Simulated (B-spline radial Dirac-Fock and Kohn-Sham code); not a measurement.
**The M5-N45N45 Auger spectrum of Cm⁺**

System: the Cm⁺ ion, configuration [Rn] 5f7 7s2.

Input of the calculation (task.json; shells as n, l, electrons):

```json
{"items": [{
  "Z": 96,
  "q": 1,
  "cfg": [[1, 0, 2], [2, 0, 2], [2, 1, 6], [3, 0, 2], [3, 1, 6], [3, 2, 10], [4, 0, 2], [4, 1, 6], [4, 2, 10], [4, 3, 14], [5, 0, 2], [5, 1, 6], [5, 2, 10], [5, 3, 7], [6, 0, 2], [6, 1, 6], [7, 0, 2]],
  "A": 247,
  "rrms": 5.8153,
  "do": ["binding", "quiet", "double"]
}]}
```

Run with: `python xray_run.py task.json out`

The computed values come from a radial finite-basis atomic code: multi-electron Dirac-Fock with separately optimised hole states, Breit and Lamb-shift corrections added in first order. The two-hole levels come from diagonalising the Coulomb interaction among the jj configurations; intensities are independent-particle Coulomb rates. Kinetic energies are from the vacuum level. The model has no electron correlation. Open outer shells are spectators and are not coupled to the holes.

| kinetic energy (eV) | J | leading jj holes (weight) | leading LS term (weight) | intensity (%) |
| --- | --- | --- | --- | --- |
| 2097.2 | 0 | N4N4 (0.99) | ³P0 (0.52) | 0.2 |
| 2109.8 | 2 | N4N4 (1.00) | ³F2 (0.62) | 0.5 |
| 2158.2 | 4 | N4N5 (1.00) | ¹G4 (0.85) | 21.4 |
| 2159.0 | 1 | N4N5 (1.00) | ³P1 (1.00) | 6.4 |
| 2161.2 | 2 | N4N5 (1.00) | ³P2 (0.51) | 9.9 |
| 2166.2 | 3 | N4N5 (1.00) | ³F3 (1.00) | 10.4 |
| 2203.6 | 0 | N5N5 (0.99) | ¹S0 (0.52) | 5.6 |
| 2214.1 | 2 | N5N5 (1.00) | ¹D2 (0.49) | 18.9 |
| 2218.5 | 4 | N5N5 (1.00) | ³F4 (0.85) | 26.7 |

The strongest line, by its leading LS label ³F4, lies at 2218.5 eV. The mean weight of the leading component is 1.00 in jj and 0.71 in LS coupling, so jj labels describe these levels better.
